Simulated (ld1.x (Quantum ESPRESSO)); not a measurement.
PBEsol ultrasoft dataset for Am (Z = 95), fully relativistic all-electron reference.

ld1.x (Quantum ESPRESSO) 7.5 was run on this input:

```
&input
   title='Am', zed=95., rel=2, dft='PBESOL', iswitch=3,
   config='[Rn] 5f7 6d0 7s2 7p0', rel_dist='average',
   nld=7, rlderiv=4.55, eminld=-6.0, emaxld=5.0, deld=0.02
 /
 &inputp
   pseudotype=3, tm=.true., lloc=-1, rcloc=1.20,
   nlcc=.false.,
   file_pseudopw='Am.UPF', file_wfcaegen='ae.wfc', file_wfcncgen='nc.wfc', file_beta='beta', file_chi='chi', file_wfcusgen='us.wfc'
 /
8
6S  1  0   2.00   0.00  1.90  2.15  0.0
7S  2  0   2.00   0.00  1.90  2.15  0.0
6P  2  1   6.00   0.00  3.10  3.45  0.0
7P  3  1   0.00   0.00  3.10  3.45  0.0
6D  3  2   0.00   0.00  3.90  4.20  0.0
6D  3  2   0.00   0.65  3.90  4.20  0.0
5F  4  3   7.00   0.00  0.85  1.05  0.0
5F  4  3   0.00   0.40  0.85  1.05  0.0
 &test
   configts(1)='5f7 6s2 6p6 6d0 7s2 7p0'
 /
```

Command:

```bash
ld1.x < Am.in > Am.out
```

The program printed (shortened: banner, matrices, multipoles, cross overlaps and the repeated all-electron block are left out):

```
[... start of the log left out ...]
     Computing logarithmic derivative in   4.54893

       Warning: n=2, l=1 expected 0 nodes, found 1
       Setting wfc to zero for this iteration
       (This warning will only be printed once per wavefunction)

       Zero norm: self consistency problem; state:  4 (l=  1, j=0.5)
       Zero norm: self consistency problem; state:  5 (l=  1, j=1.5)

       Warning: n=1, l=0 expected 0 nodes, found 1
       Setting wfc to zero for this iteration
       (This warning will only be printed once per wavefunction)

       Zero norm: self consistency problem; state:  3 (l=  0, j=0.5)
       Zero norm: self consistency problem; state:  4 (l=  1, j=0.5)
       Zero norm: self consistency problem; state:  5 (l=  1, j=1.5)
       Zero norm: self consistency problem; state:  4 (l=  1, j=0.5)
       Zero norm: self consistency problem; state:  5 (l=  1, j=1.5)
       Zero norm: self consistency problem; state:  4 (l=  1, j=0.5)
       Zero norm: self consistency problem; state:  5 (l=  1, j=1.5)

       Warning: n=2, l=0 expected 1 nodes, found 0
       Setting wfc to zero for this iteration
       (This warning will only be printed once per wavefunction)

       Zero norm: self consistency problem; state:  8 (l=  0, j=0.5)
       Zero norm: self consistency problem; state:  3 (l=  0, j=0.5)
       Zero norm: self consistency problem; state:  4 (l=  1, j=0.5)
       Zero norm: self consistency problem; state:  5 (l=  1, j=1.5)

 %%%%%%%%%%%%%%%%%%%%%%%%%%%%%%%%%%%%%%%%%%%%%%%%%%%%%%%%%%%%%%%%%%%%%%%%%%%%%%
     Error in routine chargeps (1):
     negative rho
 %%%%%%%%%%%%%%%%%%%%%%%%%%%%%%%%%%%%%%%%%%%%%%%%%%%%%%%%%%%%%%%%%%%%%%%%%%%%%%

     stopping ...
```

The run stopped because the pseudo-density turned negative during the self-consistent test, most likely because a state had been found with a wrong node count and its wave set to zero before.

The run took about 1.7 s on one core of a shared server CPU.
